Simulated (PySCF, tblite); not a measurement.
Calculations on `[CH3][Ge][SiH3]` [triplet], in the order of a workflow; each names the level of the geometry that it ran on. Settings lines and outputs come from a driver script.

CH6GeSi (triplet state).
Atom-mapped SMILES: `[CH3:1][Ge:2][SiH3:3]` (hydrogens: H4, H5, H6 on C1; H7, H8, H9 on Si3)

Step 1: GFN2-xTB geometry optimisation, gas phase (tblite 0.8.0) (from a force-field or distance-geometry start)
```json
{"job": {"kind": "relax", "xc": "GFN2-xTB", "basis": "xTB"}, "charge": 0, "multiplicity": 3}
```
```
step      E/eV     max force
  0    -238.38349    1.247
  1    -238.42309    0.866
  2    -238.45165    0.464
...
 36    -238.48728    0.034
 37    -238.48736    0.036
 38    -238.48743    0.023
 39    -238.48746    0.012
 40    -238.48748    0.009
```

Energy lowered by 2.4 kcal/mol over 40 steps; largest atomic force 0.009 eV/Å at the end. «max force» is the largest atomic force in eV/Å.

Hardware: one thread, Arm Neoverse V1 (aarch64) (shared host).

Step 2: GFN2-xTB harmonic vibrations, gas phase (tblite 0.8.0) (on the GFN2-xTB geometry)
```json
{"job": {"kind": "ir", "xc": "GFN2-xTB", "basis": "xTB"}, "charge": 0, "multiplicity": 3}
```
```
(table of modes left out)
```

21 modes from 74 to 3005 cm⁻¹ (unscaled, harmonic); zero-point energy 36.0 kcal/mol; all wavenumbers are real at this level.

Hardware: Arm Neoverse V1, one thread (shared host).

Step 3: UKS B3LYP, def2-TZVP with a decontracted core on Ge, pcH-1 on C H Si, non-relativistic, mean-field spin-orbit, GIAO (PySCF 2.14.0) (on the GFN2-xTB geometry)
```json
{"job": {"kind": "epr", "basis": "pcH-1"}, "charge": 0, "multiplicity": 3}
```
```
...
E = -2408.22073286 Eh   <S^2> = 2.0024 (exact 2.0000)
g shifts (ppm)      1          2          3
  rmc          -141       -141       -141
  gc             21         20        -18
  oz_so       -3663      10047      16655
  total       -3782       9925      16495
hyperfine (MHz)  atom isotope    a_iso     a_fc   dipolar eigenvalues
    0   13C      15.71      15.43     -4.79     -3.76      8.55
    1  73Ge    -121.50    -125.21    -25.34     -8.27     33.61
    2  29Si     -60.95     -61.15    -23.44     11.08     12.36
    3    1H      29.09      29.06     -4.11     -0.04      4.15
    4    1H       2.35       2.35     -3.69     -2.61      6.30
    5    1H      29.09      29.06     -4.11     -0.04      4.15
    6    1H      41.65      41.65     -2.73     -0.48      3.21
    7    1H      -5.89      -5.88     -2.35     -1.78      4.13
    8    1H      41.63      41.62     -2.73     -0.48      3.21
zero-field splitting (cm-1)  D = -28.8139  E = -0.3525  (spin-spin 0.1336, spin-orbit -28.9455)
```

⟨S²⟩ 2.002; g_iso 2.0099. rmc, gc and oz_so are the mass-correction, gauge-correction and orbital-Zeeman/spin–orbit parts of the g shift along its three principal axes; a_iso is the isotropic hyperfine coupling and a_fc its Fermi-contact part. The log counts atoms from 0, this text from 1.

Hardware: an Arm Neoverse V1 with one thread (shared host). Cost: 94 s (grids of density and orbitals included), 0.80 GiB resident at most.

Geometry of the electronic-property runs (GFN2-xTB):
```
atom  x, y, z in Å
C1     1.7187    0.4649    0.2681
Ge2    0.2699    0.5668   -1.1532
Si3   -1.6586   -0.4273   -0.2236
H4     1.9100   -0.5730    0.5372
H5     2.6578    0.9023   -0.0635
H6     1.4028    0.9941    1.1661
H7    -1.4810   -1.8412    0.1602
H8    -2.6562   -0.3213   -1.2861
H9    -2.1498    0.2408    0.9968
```

This triplet need not be the ground state; the singlet was not compared here. (This holds for the electronic-property runs.)
